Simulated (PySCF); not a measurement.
Radial density of At⁺ (astatine, charge +1)

TPSS, [Xe] 4f14 5d10 6s2 6p4, high-spin 3P determinant. All numbers are calculated (PySCF 2.14, a scalar-relativistic core potential, in aug-cc-pVDZ-PP with ECP60MDF). This is the valence pseudo-density: the core potential removes the inner electrons and smooths the orbitals near the nucleus.

| r (bohr) | 4πr²ρ (e/bohr) | 4πr²(ρα − ρβ) |
| --- | --- | --- |
| 0.00918 | 1.199e-05 | 0.0000 |
| 0.0154 | 3.182e-05 | 0.0000 |
| 0.0260 | 7.590e-05 | 0.0000 |
| 0.0437 | 0.0001462 | 0.0000 |
| 0.0735 | 0.0003153 | 0.0000 |
| 0.124 | 0.002156 | 0.0001 |
| 0.208 | 0.02815 | 0.0005 |
| 0.350 | 0.7192 | 0.0131 |
| 0.588 | 12.93 | 0.1949 |
| 0.989 | 21.40 | -0.0100 |
| 1.66 | 6.551 | 0.8089 |
| 2.80 | 1.975 | 0.7552 |
| 4.71 | 0.1420 | 0.0609 |
| 7.92 | 3.613e-05 | 0.0000 |

Energies and moments cover only the electrons outside the core potential. Spin-orbit coupling is strong in this species (close to jj coupling), so the high-spin LS determinant is a model state, not a physical level.

(1) Where is the radial spin density 4πr²(ρα − ρβ) most negative, and why is it negative at all?

## Answers

(1) Around r = 0.989 bohr, down to -0.0100 e/bohr: exchange with the open shell polarises the paired shells in an unrestricted calculation.

The PySCF run behind this took 0.99 s of wall time on one thread of Arm Neoverse V2. The host was shared with other jobs. Work shared with other runs, such as the integrals, isn't counted.
